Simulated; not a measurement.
Md I, 101 electrons, occupied as [Hg] 5f13.5 6p5.5 7s2 (fractional occupations, a model configuration). Method: Dirac Kohn-Sham, PBE, spin-unpolarised, spherical densities, finite nucleus; open shells fill j = l - 1/2 first; Fermi nuclear charge, rms radius 5.89 fm (estimated from 0.836 A^(1/3) + 0.57 fm); computed with a radial shooting solver on a logarithmic mesh with Libxc functionals.

Normalised radial functions P(r) = r R(r) (large component), r in bohr:

r,6p1/2,5f7/2
0.0005872,0.0122,0.0000
0.0008216,0.0161,0.0000
0.001141,0.0213,0.0000
0.001596,0.0284,0.0000
0.002233,0.0382,0.0000
0.0031,0.0515,0.0000
0.004339,0.0702,0.0000
0.006071,0.0953,0.0000
0.008496,0.1271,0.0001
0.01179,0.1616,0.0004
0.0165,0.1901,0.0013
0.02309,0.1901,0.0041
0.03206,0.1322,0.0120
0.04486,-0.0070,0.0339
0.06277,-0.1876,0.0865
0.08784,-0.2650,0.1924
0.1219,-0.0838,0.3521
0.1706,0.2699,0.5091
0.2388,0.3244,0.4950
0.3315,-0.1481,0.1629
0.4638,-0.5386,-0.4288
0.6491,-0.0989,-0.9156
0.9083,0.7229,-0.9989
1.261,1.0055,-0.7726
1.764,0.6929,-0.4698
2.469,0.2783,-0.2395
3.427,0.0666,-0.1082
4.796,0.0078,-0.0409
6.711,0.0004,-0.0121
9.391,0.0000,-0.0025
13.04,0.0000,-0.0003
18.24,0.0000,0.0000

6p1/2: eigenvalue -37.050 eV, 4 radial nodes at r = 0.0443, 0.132, 0.305, 0.676 bohr, <r> = 1.38 bohr, 90 % of the charge inside 2.00 bohr. 5f7/2: eigenvalue -3.608 eV, 1 radial node at r = 0.367 bohr, <r> = 1.14 bohr, 90 % of the charge inside 1.86 bohr.

The calculation behind this needed 0.32 s of wall time on one thread (processor not recorded).
